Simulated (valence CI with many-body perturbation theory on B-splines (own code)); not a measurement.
# Energy levels of Cm XXIV

Computed by valence CI with perturbative core correlation (CI+MBPT): five valence electrons over a frozen Dirac-Fock core [Xe] 4f14, radial functions for each j: 7 s, 7 p, 8 d, 6 f, 4 g, 1 h, with the one-electron correlation potential Σ1, the two-electron term Σ2, the three-electron term Σ3, Breit, model QED; selected CI, second order for the rest, scaled by the run's own slope (own B-spline code, finite nucleus).

No measured spectrum was set against this ion. As an estimate, terms of the open shell hold to 2 to 4 % of their energy, and close levels can change places. Among the levels kept, up to 640 cm⁻¹ of a level comes from second order outside the variational space, and about a tenth of that is noise between levels of different J, which matters for small intervals. Excitations out of the core, of the other parity, are not computed and may begin above about 86.6 eV (a cautious bound); beyond it only levels of the ground parity were kept, without lifetimes.

Levels 46 to 71 of 71, with energies above the lowest level, (5d3/2^4 5d5/2) J=5/2. "Leading %" is the weight of the configuration and term that name the level; weights of strongly mixed levels are sums over their largest components and can fall short. In the jj column 3d3/2^4 stands for four electrons in 3d with j = 3/2.

| No. | Configuration | Term | J | E (eV) | Leading % | g | Second component | Leading jj |
| --- | --- | --- | --- | --- | --- | --- | --- | --- |
| 46 | 5d⁴6s | ²F | 5/2 | 150.02 | 29 | 0.979 | 22 % 5d⁴6s ⁴G | 5d3/2^3 5d5/2 6s (95 %) |
| 47 | 5d⁴6s | ⁶D | 5/2 | 158.56 | 45 | 1.422 | 15 % 5d⁴6s ²D | 5d3/2^2 5d5/2^2 6s (90 %) |
| 48 | 5d⁴6s | ⁶D | 1/2 | 158.86 | 42 | 2.246 | 20 % 5d⁴6s ⁴D | 5d3/2^2 5d5/2^2 6s (96 %) |
| 49 | 5d⁴6s | ⁶D | 9/2 | 159.14 | 36 | 1.245 | 30 % 5d⁴6s ⁴H | 5d3/2^2 5d5/2^2 6s (96 %) |
| 50 | 5d⁴6s | ⁶D | 7/2 | 159.29 | 46 | 1.281 | 16 % 5d⁴6s ⁴G | 5d3/2^2 5d5/2^2 6s (90 %) |
| 51 | 5d⁴6s | ⁴D | 3/2 | 159.88 | 36 | 1.094 | 20 % 5d⁴6s ⁴F | 5d3/2^2 5d5/2^2 6s (95 %) |
| 52 | 5d⁴6s | ⁴H | 7/2 | 160.69 | 34 | 1.063 | 31 % 5d⁴6s ⁴D | 5d3/2^2 5d5/2^2 6s (98 %) |
| 53 | 5d⁴6s | ⁴H | 11/2 | 160.69 | 60 | 1.166 | 31 % 5d⁴6s ⁴G | 5d3/2^2 5d5/2^2 6s (99 %) |
| 54 | 5d⁴6s | ⁴D | 5/2 | 160.86 | 50 | 1.055 | 34 % 5d⁴6s ⁴G | 5d3/2^2 5d5/2^2 6s (97 %) |
| 55 | 5d⁴6s | ⁴H | 13/2 | 161.74 | 50 | 1.153 | 49 % 5d⁴6s ²I | 5d3/2^2 5d5/2^2 6s (98 %) |
| 56 | 5d⁴6s | ⁴D | 3/2 | 161.80 | 42 | 1.420 | 41 % 5d⁴6s ⁴P | 5d3/2^2 5d5/2^2 6s (96 %) |
| 57 | 5d⁴6s | ²H | 9/2 | 161.86 | 40 | 1.016 | 23 % 5d⁴6s ⁴H | 5d3/2^2 5d5/2^2 6s (98 %) |
| 58 | 5d⁴6s | ⁴D | 1/2 | 162.38 | 62 | 0.473 | 26 % 5d⁴6s ²P | 5d3/2^2 5d5/2^2 6s (97 %) |
| 59 | 5d⁴6s | ⁴F | 5/2 | 162.64 | 43 | 1.150 | 22 % 5d⁴6s ⁴D | 5d3/2^2 5d5/2^2 6s (96 %) |
| 60 | 5d⁴6s | ²F | 7/2 | 162.75 | 26 | 1.194 | 24 % 5d⁴6s ⁴F | 5d3/2^2 5d5/2^2 6s (96 %) |
| 61 | 5d⁴6s | ²I | 11/2 | 162.81 | 52 | 1.008 | 41 % 5d⁴6s ²H | 5d3/2^2 5d5/2^2 6s (99 %) |
| 62 | 5d⁴6s | ²G | 9/2 | 163.12 | 54 | 1.135 | 33 % 5d⁴6s ⁴G | 5d3/2^2 5d5/2^2 6s (97 %) |
| 63 | 5d⁴6s | ²G | 7/2 | 163.58 | 71 | 0.946 | 16 % 5d⁴6s ⁴G | 5d3/2^2 5d5/2^2 6s (98 %) |
| 64 | 5d⁴6s | ²F | 5/2 | 163.91 | 44 | 1.070 | 20 % 5d⁴6s ²D | 5d3/2^2 5d5/2^2 6s (97 %) |
| 65 | 5d⁴6s | ²D | 3/2 | 163.92 | 31 | 0.906 | 30 % 5d⁴6s ²P | 5d3/2^2 5d5/2^2 6s (95 %) |
| 66 | 5d⁴6s | ⁴F | 3/2 | 166.31 | 55 | 0.714 | 20 % 5d⁴6s ²D | 5d3/2^2 5d5/2^2 6s (96 %) |
| 67 | 5d⁴6s | ⁴P | 5/2 | 166.34 | 34 | 1.229 | 23 % 5d⁴6s ²F | 5d3/2^2 5d5/2^2 6s (96 %) |
| 68 | 5d⁴6s | ⁴F | 9/2 | 166.71 | 65 | 1.282 | 25 % 5d⁴6s ²G | 5d3/2^2 5d5/2^2 6s (94 %) |
| 69 | 5d⁴6s | ²F | 7/2 | 168.12 | 46 | 1.106 | 27 % 5d⁴6s ²G | 5d3/2^2 5d5/2^2 6s (95 %) |
| 70 | 5d⁴6s | ²D | 5/2 | 169.83 | 43 | 1.275 | 26 % 5d⁴6s ⁴P | 5d3/2^2 5d5/2^2 6s (92 %) |
| 71 | 5d⁴6s | ²D | 3/2 | 170.38 | 44 | 1.032 | 28 % 5d⁴6s ²P | 5d3/2^2 5d5/2^2 6s (94 %) |

Where two levels of one J and parity lie close, their mixing, g and order are uncertain.

Time and hardware: the run behind this took 31 min of wall time on one thread of Intel Xeon at 2.3 GHz. The host was shared with other jobs.
